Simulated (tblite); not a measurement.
Species: C₆H₁₁F₃Ge.
Cartesian coordinates in Å at the GFN2-xTB level; atoms count from 1:
```
atom  x, y, z in Å
F1     2.338   -0.772   -1.409
C2     1.781    0.300   -0.824
F3     0.889    0.788   -1.707
F4     2.751    1.226   -0.740
C5     1.181   -0.003    0.535
C6     0.368   -1.306    0.520
C7    -0.749   -1.385   -0.521
C8    -1.911   -0.443   -0.221
Ge9   -1.302    1.425    0.004
C10    0.393    1.215    1.011
H11    2.048   -0.156    1.194
H12   -0.064   -1.431    1.516
H13    1.060   -2.134    0.349
H14   -1.119   -2.414   -0.533
H15   -0.351   -1.184   -1.516
H16   -2.662   -0.527   -1.006
H17   -2.389   -0.753    0.712
H18   -1.178    2.212   -1.263
H19   -2.266    2.187    0.881
H20    0.147    1.070    2.065
H21    1.025    2.101    0.954
```

All values are computed: GFN2-xTB (tblite) harmonic vibrations without scaling, gas phase. Against measured fundamentals such values can be off by several per cent, at times by over 20. Modes of hydrogen on germanium can be 10 to 20 % off. One conformer, not necessarily the lowest.

Harmonic wavenumbers (cm⁻¹): 58.1, 84.7, 125.9, 197.5, 234.3, 246.0, 274.0, 321.8, 388.2, 408.4, 467.6, 473.3, 516.3, 527.9, 548.1, 570.4, 587.0, 642.6, 700.0, 753.1, 779.4, 810.2, 866.1, 879.7, 921.7, 983.0, 986.0, 1030.6, 1059.9, 1079.6, 1097.4, 1135.0, 1167.5, 1174.1, 1207.3, 1219.0, 1258.1, 1282.2, 1311.6, 1321.4, 1352.1, 1363.6, 1456.7, 1461.0, 1480.3, 1512.8, 1949.2, 2043.3, 2899.8, 2944.5, 2953.0, 2963.7, 2968.6, 2980.1, 2984.6, 2986.5, 3010.4.

A = 1567, B = 750.7, C = 637.6 MHz; mass 214.002 u (most abundant isotopes); point group C1, symmetry number 1.

**Question.** Zero-point energy?

**Answer.** ½Σν̃ = 34503 cm⁻¹ = 98.65 kcal/mol.

**Question.** Entropy at 298.15 K, 1 bar (ideal gas, RRHO, classical rotation)?

**Answer.** Translation 42.01, rotation 30.44, vibration 28.81: S = 101.3 cal/(mol K).

**Question.** And Cp and H(298.15 K) − H(0)?

**Answer.** Cp = 43.54 cal/(mol K), of which vibrations give 35.59 (their classical limit is 57 R = 113.3); H(298.15 K) − H(0) = 7.26 kcal/mol without the zero-point energy, 4.89 from vibrations.

**Question.** Blend soft modes into free rotors: weight 1/[1 + (100 cm⁻¹/ν̃)⁴] for the oscillator and the rest for a rotor with moment μB/(μ + B), μ = h/(8π²ν), B = 10⁻⁴⁴ kg m². What vibrational entropy results?

**Answer.** 27.22 cal/(mol K) in place of 28.81, which changes −T·S at 298.15 K by +0.47 kcal/mol.

**Question.** How do the functions run with temperature in this model?

**Answer.** 
```tsv
T (K)	S (cal/(mol K))	Cp (cal/(mol K))	H − H(0) (kcal/mol)	G − H(0) (kcal/mol)	ln q(vib)
50	60.4	12.0	0.47	-2.55	0.33
100	70.5	17.7	1.21	-5.83	1.26
373.15	112.0	52.8	10.88	-30.93	8.36
500	129.4	65.8	18.43	-46.26	12.03
750	159.7	83.3	37.26	-82.50	19.20
1000	185.2	94.1	59.54	-125.70	25.96
```

q(vib) and H(0) count from the zero-point level.

**Question.** Which modes carry the vibrational entropy at 298.15 K?

**Answer.** 58.1 cm⁻¹: 4.52; 84.7 cm⁻¹: 3.78; 125.9 cm⁻¹: 3.01; 197.5 cm⁻¹: 2.16; 234.3 cm⁻¹: 1.85; 246.0 cm⁻¹: 1.76 cal/(mol K); the other 51 give 11.74 together.

Hindered rotation and anharmonicity are outside this model. Other conformers, if any are populated, would add a mixing term that is left out. The structure is chiral; the term R ln 2 for an equal mix with its mirror image is left out.

The GFN2-xTB harmonic vibrations run behind this (21 atoms in its input) took 0.81 s of wall time on one thread of Arm Neoverse V2, with a peak memory of 0.18 GiB. The host was shared with other jobs, which can slow a run.
